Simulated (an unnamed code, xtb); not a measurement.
## Ranking isomers of CHBrFSn−

5 gas-phase structures of CHBrFSn−, found in a search over its isomers (lower ones may exist). Each was relaxed with GFN2-xTB:

A. `[H]/[C-]=[Sn](/[F])[Br]`, a singlet
B. `F/[CH]=[Sn-]/[Br]`, a singlet
C. a singlet given by its coordinates
D. `F/[CH]=[Sn-]\[Br]`, a singlet
E. a singlet given by its coordinates

E (Å):

```xyz
5

C     1.3131   -0.9917    1.1218
Br    2.3931   -2.1939    2.2766
F    -1.0287    0.4553   -0.4064
Sn   -0.7308   -1.1812    0.9740
H     2.0358   -0.3095    0.6784
```

Close contacts (Å): C1–Br2 1.99, C1–Sn4 2.06, F3–Sn4 2.16, C1–H5 1.09.

C (Å):

```xyz
5

C    -0.7011    0.8097   -1.5542
Br   -0.5901   -1.2218   -0.7257
F     1.9599    1.6654    0.7355
Sn    1.4720    0.6000   -1.1543
H    -1.2151    1.3124   -0.7024
```

Close contacts (Å): C1–Br2 2.20, C1–Sn4 2.22, Br2–Sn4 2.78, F3–Sn4 2.22, C1–H5 1.11.

**Question.** Which do you expect lowest at r2SCAN-D4/def2-SVPD, and how would the others follow?

**Answer.** Calculated order at r2SCAN-D4/def2-SVPD: B (0.0), D (2.2), E (17.6), C (107.1), A (125.8) kJ/mol. Less than 1 kcal/mol parts B and D, so the order within that pair means little.

Energies above the lowest of each column, in kJ/mol; the last columns are at PBE0-D3(BJ)/def2-SVPD geometries and were run for some of them only (a dash: not run or not comparable):

```csv
structure,GFN2-xTB,HF/STO-3G,r2SCAN-D4/def2-SVPD,PBE0-D3(BJ)/def2-SVPD,CCSD(T)/def2-SVPD + ΔMP2/def2-TZVPPD
B,0.0,0.0,0.0,0.0,0.0
D,11.4,4.8,2.2,1.8,3.0
E,48.8,220.3,17.6,16.7,1.0
C,87.3,327.8,107.1,–,–
A,107.9,385.3,125.8,–,–
```

Every level run on B puts it lowest or level with the lowest. CCSD(T)/def2-SVPD + ΔMP2/def2-TZVPPD orders those it was run on as B (0.0), E (1.0), D (3.0) kJ/mol. Less than 1 kcal/mol parts B and E; E and D, so the order within those pairs means little. Some further structures that were screened fall inside this span and aren't listed. Frequencies (PBE0-D3(BJ)/def2-SVPD) were run for B, D, E alone. Atoms past krypton carry core potentials in the def2 sets, without spin–orbit terms. ΔMP2 is the change of the MP2 energy from the smaller to the larger basis.

Over these structures GFN2-xTB departs from r2SCAN-D4/def2-SVPD by 15.7 kJ/mol on average once a common shift is removed. The r2SCAN-D4/def2-SVPD energy: about 2.8 s on a shared host (unnamed code).

Hardware used for the timed runs behind this: 2 threads of Intel Xeon Platinum 8375C (Ice Lake). The machines were shared, and the unnamed code was a development build.
